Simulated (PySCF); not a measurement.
A PySCF script (with the pyscf-properties extension) for the NMR shieldings of SMILES CC[Si@H]1NBCCN1, C4H13BN2Si, on a GFN2-xTB geometry:

```python
import basis_set_exchange as bse
import numpy as np
from pyscf import gto, dft
from pyscf.prop import nmr

atoms = """
C     3.000977    0.815063    0.503195
C     2.036285   -0.342628    0.719724
Si    0.532058   -0.254450   -0.431174
N    -0.526655   -1.627725   -0.231116
B    -1.883529   -1.572940    0.070134
C    -2.573708   -0.161312    0.305216
C    -1.878462    1.032597   -0.347671
N    -0.468959    1.064060    0.009524
H     2.512586    1.763503    0.712551
H     3.347904    0.833771   -0.527192
H     3.870336    0.730114    1.153653
H     2.566614   -1.278194    0.541082
H     1.724551   -0.356900    1.764245
H     0.976269   -0.300277   -1.845033
H    -0.102570   -2.534839   -0.347508
H    -2.497156   -2.568527    0.191890
H    -2.593555    0.007542    1.386261
H    -3.616880   -0.164717   -0.017821
H    -2.007767    0.971423   -1.437496
H    -2.341582    1.965563   -0.010020
H    -0.085677    1.995815   -0.008212
"""
names = dict.fromkeys(["C", "Si", "N", "B", "H"], "pcSseg-1")
basis = {el: gto.basis.parse(bse.get_basis(n, elements=[el], fmt="nwchem")) for el, n in names.items()}
mol = gto.M(atom=atoms, basis=basis, charge=0, verbose=0)
mf = dft.RKS(mol, xc="PBE0")
mf.grids.level = 2
mf.grids.alignment = dft.numint.BLKSIZE   # the property module wants whole blocks of grid points
mf.conv_tol = 1e-9
mf.kernel()

calc = nmr.RKS(mf)   # GIAO
C = mf.mo_coeff
Co = C[:, mf.mo_occ > 0]
resp = mf.gen_response(singlet=True, hermi=2)
def vind(x):   # induced exchange potential for any number of trial vectors
    d = np.einsum("pi,xij,qj->xpq", C, 2 * x.reshape(-1, C.shape[1], Co.shape[1]), Co, optimize=True)
    return np.einsum("xpq,pi,qj->xij", resp(d - d.transpose(0, 2, 1)), C, Co, optimize=True).ravel()
mo1, _ = nmr.rhf.solve_mo1(calc, with_cphf=vind)
sigma = calc.kernel(mo1)
for i, s in enumerate(sigma):   # ppm
    print("%2d %-2s %9.2f" % (i, mol.atom_pure_symbol(i), np.trace(s) / 3))
```

**Question.** What are the results?

**Answer.** 
```
 0 C     179.23
 1 C     173.27
 2 Si    370.03
 3 N     139.74
 4 B      55.28
 5 C     162.01
 6 C     144.85
 7 N     236.59
 8 H      30.98
 9 H      30.78
10 H      30.32
11 H      31.21
12 H      30.95
13 H      26.27
14 H      27.50
15 H      26.26
16 H      30.54
17 H      30.54
18 H      28.43
19 H      28.58
20 H      30.99
```

These numbers come from an equivalent density-fitted implementation of the same equations, which agrees with the script to about 0.01 ppm for H and up to a few tenths of a ppm for heavy atoms, so last digits may differ.

Size and cost of the density-fitted run: 208 basis functions, 86 s wall time on 1 thread of an Arm Neoverse N1, shared host; peak memory 1 GiB.
